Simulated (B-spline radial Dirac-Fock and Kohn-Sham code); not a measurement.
The computed values come from an atomic code on a B-spline grid: Dirac-Fock densities.

Question: This computed X-ray form factor belongs to an atom or ion in its tabulated ground configuration. Which?

```csv
sin θ/λ (Å⁻¹),f₀
0.05,58.942
0.3,56.978
0.45,54.589
0.7,49.116
0.8,46.584
1.4,31.226
1.8,23.589
3.5,12.243
4,10.659
```

Answer: Lr⁴⁴⁺, with 59 electrons in [Kr] 4d10 4f13. f₀ tends to the number of electrons as s goes to zero, which the first rows give only roughly, and the rate of fall reflects the nuclear charge, 103.

Question: This computed X-ray form factor belongs to an atom or ion in its tabulated ground configuration. Which?

```
sin θ/λ (Å⁻¹)      f₀
         0.05  26.971
         0.15  26.739
         0.45  24.769
          0.6  23.211
            1  18.161
          1.2  15.615
            3   5.395
            5   3.009
            6   2.211
```

Answer: Cs²⁸⁺, with 27 electrons in [Ar] 3d9. f₀ tends to the number of electrons as s goes to zero, which the first rows give only roughly, and the rate of fall reflects the nuclear charge, 55.

Question: This computed X-ray form factor belongs to an atom or ion in its tabulated ground configuration. Which?

```
sin θ/λ (Å⁻¹)      f₀
          0.3  22.887
          0.4  21.425
          0.5  19.749
          0.9  12.931
            1  11.546
          1.2   9.342
          2.5   4.621
            4   2.337
            6   1.292
```

Answer: Zr¹⁵⁺, with 25 electrons in [Ar] 3d7. f₀ tends to the number of electrons as s goes to zero, which the first rows give only roughly, and the rate of fall reflects the nuclear charge, 40.

Question: This computed X-ray form factor belongs to an atom or ion in its tabulated ground configuration. Which?

```
sin θ/λ (Å⁻¹)     f₀
          0.1  9.997
          0.4  9.959
          0.5  9.936
          0.6  9.907
          0.7  9.874
          0.8  9.836
          0.9  9.793
            3  8.005
          3.5  7.424
```

Answer: Po⁷⁴⁺, with 10 electrons in [He] 2s2 2p6. f₀ tends to the number of electrons as s goes to zero, which the first rows give only roughly, and the rate of fall reflects the nuclear charge, 84.
